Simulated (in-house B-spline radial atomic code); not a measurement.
Checks on a self-consistent run for Rn5+, [Kr] 4d10 4f14 5s1 5p6 5d10 6s2 6p2. Method: Dirac-Hartree-Fock, average of configuration, Fermi nucleus of rms radius 5.6915 fm. Calculated with an all-electron radial atomic-structure program (B-spline basis).

```
orbital        q       ε (Eh)     <1/r>         <r²>  small-component weight
  1s1/2        2  -3643.78508    109.17  0.000315309                 0.10894
  2s1/2        2   -671.41846   27.2405   0.00469414                0.025369
  2p1/2        2   -644.96666   27.1503   0.00328654                 0.02544
  2p3/2        4   -543.73399   21.0723   0.00445738                0.022065
  3s1/2        2   -169.42095   9.97881    0.0303076               0.0086278
  3p1/2        2   -157.49777    9.8763     0.027477               0.0085643
  3p3/2        4   -134.33270   8.28619     0.033672               0.0075922
  3d3/2        4   -115.17549   8.16816    0.0255854               0.0074479
  3d5/2        6   -110.36700    7.8258     0.027255               0.0071915
  4s1/2        2    -43.86780   4.23729     0.143519               0.0030055
  4p1/2        2    -38.59521   4.13157     0.144455               0.0029153
  4p3/2        4    -32.69090   3.60602     0.172508               0.0025725
  4d3/2        4    -24.12554   3.41219     0.176063               0.0023603
  4d5/2        6    -23.01437    3.2934     0.185549               0.0022668
  4f5/2        6    -11.76793   2.98173     0.190879               0.0019035
  4f7/2        8    -11.50150   2.93703     0.196043               0.0018652
  5s1/2        1    -10.90390   1.79645     0.672861              0.00085235
  5p1/2        2     -8.75031   1.68939     0.740785              0.00077306
  5p3/2        4     -7.49651   1.50138     0.886802              0.00066218
  5d3/2        4     -4.51283   1.28448      1.18165               0.0005061
  5d5/2        6     -4.33132   1.24054        1.252              0.00047855
  6s1/2        2     -2.99628  0.779635      3.22104              0.00022003
  6p1/2  0.66667     -2.47082  0.694316      3.91124              0.00017601
  6p3/2   1.3333     -2.24211  0.629235      4.61141               0.0001506
```

Electron-electron repulsion V_ee = 8373.0463 hartree.

(1) What total energy follows from the eigenvalues?

(2) Does the Dirac virial theorem hold?

(3) What diamagnetic shielding (Lamb formula) and susceptibility (Langevin formula) do the radii give?

Results:

(1) The eigenvalues count the repulsion twice, so E = Σqε - V_ee = -15215.305 - 8373.046 = -23588.352 hartree; the run printed -23588.352.

(2) For a point nucleus E = -2c²Σq·w, with w the small-component weight. Here Σq·w = 0.62768 and c = 137.0360, so the ratio E/(-2c²Σq·w) is 1.000607; the finite nucleus accounts for the departure from 1.

(3) σ = (α²/3)Σq<1/r> = 696.474/(3·137.036²) = 12363 ppm, and χ = -0.79199×10⁻⁶·Σq<r²> = -31.27×10⁻⁶ cm³/mol with Σq<r²> = 39.486 bohr². Both are non-relativistic formulas without the paramagnetism of open shells; for so heavy an element the full relativistic shielding is larger by tens of per cent and can be twice as large.

Cost: the calculation behind this took 1.5 s on one thread (processor not recorded).
